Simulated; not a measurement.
Hg8+, configuration [Kr] 4d10 4f14 5s2 5p5 5d5 (not the ground configuration).

Method: scalar-relativistic Kohn-Sham, PBEsol, spin-polarised, spherical densities, finite nucleus; open shells are filled with parallel spins first (spin-orbit coupling, left out, can overturn this in heavy ions); Fermi nuclear charge, rms radius 5.4648 fm; computed with a radial shooting solver on a logarithmic mesh with Libxc functionals.

Energy parts (hartree):
part                       energy
total                 -19593.1525
kinetic                21981.2892
electron-nucleus      -48457.3063
Hartree                 7243.3034
exchange-correlation    -360.4388

Orbitals (lengths in bohr, moments of r in powers of bohr; r(90%) holds 90 % of the orbital's charge):
1s up: occ. 1; eigenvalue (hartree) -3059.061; r(90%) 0.0304; <1/r> 97.49
1s down: occ. 1; eigenvalue (hartree) -3059.055; r(90%) 0.0304; <1/r> 97.49
2s up: occ. 1; eigenvalue (hartree) -546.2781; r(90%) 0.109; <1/r> 22.88
2s down: occ. 1; eigenvalue (hartree) -546.2527; r(90%) 0.109; <1/r> 22.88
2p up: occ. 3; eigenvalue (hartree) -471.9862; r(90%) 0.103; <1/r> 20.28
2p down: occ. 3; eigenvalue (hartree) -471.9630; r(90%) 0.103; <1/r> 20.28
3s up: occ. 1; eigenvalue (hartree) -133.3370; r(90%) 0.265; <1/r> 8.482
3s down: occ. 1; eigenvalue (hartree) -133.3235; r(90%) 0.265; <1/r> 8.482
3p up: occ. 3; eigenvalue (hartree) -111.8610; r(90%) 0.272; <1/r> 7.720
3p down: occ. 3; eigenvalue (hartree) -111.8461; r(90%) 0.272; <1/r> 7.720
3d up: occ. 5; eigenvalue (hartree) -89.21376; r(90%) 0.256; <1/r> 7.260
3d down: occ. 5; eigenvalue (hartree) -89.19290; r(90%) 0.256; <1/r> 7.260
4s up: occ. 1; eigenvalue (hartree) -33.08170; r(90%) 0.572; <1/r> 3.644
4s down: occ. 1; eigenvalue (hartree) -33.05317; r(90%) 0.572; <1/r> 3.643
4p up: occ. 3; eigenvalue (hartree) -26.03270; r(90%) 0.617; <1/r> 3.286
4p down: occ. 3; eigenvalue (hartree) -26.00443; r(90%) 0.616; <1/r> 3.286
4d up: occ. 5; eigenvalue (hartree) -17.65790; r(90%) 0.669; <1/r> 2.950
4d down: occ. 5; eigenvalue (hartree) -17.62431; r(90%) 0.667; <1/r> 2.952
5s up: occ. 1; eigenvalue (hartree) -9.07397; r(90%) 1.25; <1/r> 1.539
5s down: occ. 1; eigenvalue (hartree) -8.88476; r(90%) 1.24; <1/r> 1.554
4f up: occ. 7; eigenvalue (hartree) -8.36441; r(90%) 0.766; <1/r> 2.543
4f down: occ. 7; eigenvalue (hartree) -8.31875; r(90%) 0.759; <1/r> 2.553
5p up: occ. 3; eigenvalue (hartree) -7.08440; r(90%) 1.41; <1/r> 1.343
5p down: occ. 2; eigenvalue (hartree) -6.86620; r(90%) 1.41; <1/r> 1.355
5d up: occ. 5; eigenvalue (hartree) -4.70818; r(90%) 1.72; <1/r> 1.089
5d down: occ. 0; eigenvalue (hartree) -4.47572; r(90%) 1.74; <1/r> 1.088

The highest occupied level is 5d up at -128.12 eV. The spin density at the nucleus is -49.23 e/bohr^3 (1s -3.46, 2s -4.81, 3s 0.78, 4s 5.68, 5s -47.41). Summed over all electrons, <r^2> = 23.60 bohr^2, which gives a Langevin (diamagnetic) susceptibility term of -18.7 x 10^-6 cm^3/mol. The electron density at the nucleus is 2.497e+06 e/bohr^3 (large components only). Spin moment in Bohr magnetons: 6.

The calculation behind this took 0.42 s on one thread (processor not recorded).
